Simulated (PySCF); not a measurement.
Assigning NMR signals

Geometry:
| atom | x (Å) | y (Å) | z (Å) |
| --- | --- | --- | --- |
| Hf1 | 0.074 | 0.036 | -1.354 |
| C2 | 0.515 | -0.961 | 0.892 |
| I3 | 1.582 | -2.743 | 0.967 |
| C4 | -0.894 | -0.847 | 0.778 |
| C5 | -1.203 | 0.533 | 0.734 |
| C6 | 0.009 | 1.263 | 0.821 |
| C7 | 1.077 | 0.341 | 0.918 |
| H8 | -1.598 | -1.675 | 0.721 |
| H9 | -2.200 | 0.959 | 0.628 |
| H10 | 0.103 | 2.348 | 0.794 |
| H11 | 2.138 | 0.577 | 0.988 |
| Cl12 | 2.297 | 0.052 | -2.127 |
| Cl13 | -0.949 | 1.895 | -2.365 |
| Cl14 | -0.970 | -1.820 | -2.354 |

One conformer, isolated molecule, averaged over atoms made equivalent by symmetry, fast rotation or ring inversion, scalar relativity only through the core potential. PBE0-D3(BJ)/def2-SVP geometry; NMR shieldings at B3LYP/pcSseg-1 (def2-TZVP on Hf, def2-TZVP on I)/GIAO; PySCF 2.14.0 with density-fitted response routines.

δ = σ(ref) − σ, references computed at the same level: TMS for $^{13}$C (σ = 179.24 ppm) and $^{1}$H (σ = 31.38 ppm).

(1) Assign these signals to the numbered atoms. $^{13}$C{$^{1}$H} NMR (computed): δ 128.9, 121.7, 118.3.

(2) Assign these signals to the numbered atoms. $^{1}$H NMR (500 MHz, computed): δ 6.66 (m, 2H), 6.52 (m, 2H).

## Answers

(1) 
| δ (ppm) | atoms | environment | reason |
| --- | --- | --- | --- |
| 128.9 | C4/C7 | carbon bonded to 2 C, Hf, H | – |
| 121.7 | C5/C6 | carbon bonded to 2 C, Hf, H | – |
| 118.3 | C2 | carbon bonded to 2 C, Hf, I | – |

(2) 
6.66 → H8/H11, hydrogen on a carbon bonded to 2 C, Hf
6.52 → H9/H10, hydrogen on a carbon bonded to 2 C, Hf

Hf, I is described by an effective core potential, so it has no shielding of its own here; spin–orbit effects on the atoms bonded to it, which can be large, are absent, and the values of these neighbours are rough. Shifts are as computed, not scaled to solution data. Of 1211 compounds with measured shifts, 218 miss one by over three times the rms of a fit or turn the order of signals round; such compounds aren't used in these exercises. The averaged Cl atoms aren't alike in the static structure (σ from 513 to 551 ppm); the average presumes fast exchange among these sites. Multiplicities follow the n + 1 count of equivalent neighbours, as no J values were calculated; m marks all less simple cases, F and P coupling included.

Timing: the PySCF run behind this (14 atoms in its input) needed 59 s on one thread of Intel Xeon 6975P-C, with a peak memory of 1.5 GiB. The host was shared with other jobs, which can slow a run.
